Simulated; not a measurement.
All-electron atom: the einsteinium ion Es14+ in [Hg] 5f4 6p1 (the NIST ground configuration).

Method: scalar-relativistic Kohn-Sham, PBEsol, spin-polarised, spherical densities, finite nucleus; open shells are filled with parallel spins first (spin-orbit coupling, left out, can overturn this in heavy ions); Fermi nuclear charge, rms radius 5.85 fm (estimated from 0.836 A^(1/3) + 0.57 fm); computed with a radial shooting solver on a logarithmic mesh with Libxc functionals.

Energy parts (hartree):
part                       energy
total                 -33730.5574
kinetic                40997.4355
electron-nucleus      -85786.5406
Hartree                11580.4000
exchange-correlation    -521.8522

Orbitals (lengths in bohr, moments of r in powers of bohr; r(max) is where P^2 peaks):
orbital  occ.  eigenvalue (hartree)      <r^2>    r(max)
1s up       1             -5115.918  0.0002115  0.007068
1s down     1             -5115.915  0.0002115  0.007068
2s up       1             -992.5164   0.003127   0.04298
2s down     1             -992.5133   0.003127   0.04298
2p up       3             -803.6268   0.002917   0.03757
2p down     3             -803.6229   0.002917   0.03757
3s up       1             -263.6872    0.02006    0.1223
3s down     1             -263.6544    0.02006    0.1223
3p up       3             -212.1209    0.02219    0.1270
3p down     3             -212.0863    0.02219    0.1270
3d up       5             -172.2635    0.01861    0.1042
3d down     5             -172.2355    0.01860    0.1042
4s up       1             -77.08064    0.09101    0.2712
4s down     1             -77.05754    0.09101    0.2713
4p up       3             -60.26510     0.1084    0.2935
4p down     3             -60.24426     0.1084    0.2935
4d up       5             -45.08352     0.1172    0.2959
4d down     5             -45.06017     0.1171    0.2959
4f up       7             -29.65356     0.1110    0.2530
4f down     7             -29.61991     0.1109    0.2531
5s up       1             -24.97076     0.3677    0.5516
5s down     1             -24.86968     0.3664    0.5509
5p up       3             -19.50875     0.4663    0.6153
5p down     3             -19.38515     0.4642    0.6144
5d up       5             -14.19332     0.5996    0.6811
5d down     5             -14.05045     0.5963    0.6795
6s up       1             -10.49342      1.365     1.082
6s down     1             -10.32167      1.371     1.081
5f up       4              -9.06949     0.8748    0.7820
5f down     0              -8.90810     0.8716    0.7786
6p up       1              -8.68802      1.756     1.229
6p down     0              -8.53005      1.775     1.231

The highest occupied level is 6p up at -236.41 eV. The configuration is held as typed, so some empty levels lie below it. The electron density at the nucleus is 1.254e+07 e/bohr^3 (large components only).

The calculation behind this needed 0.31 s of wall time on one thread (processor not recorded).
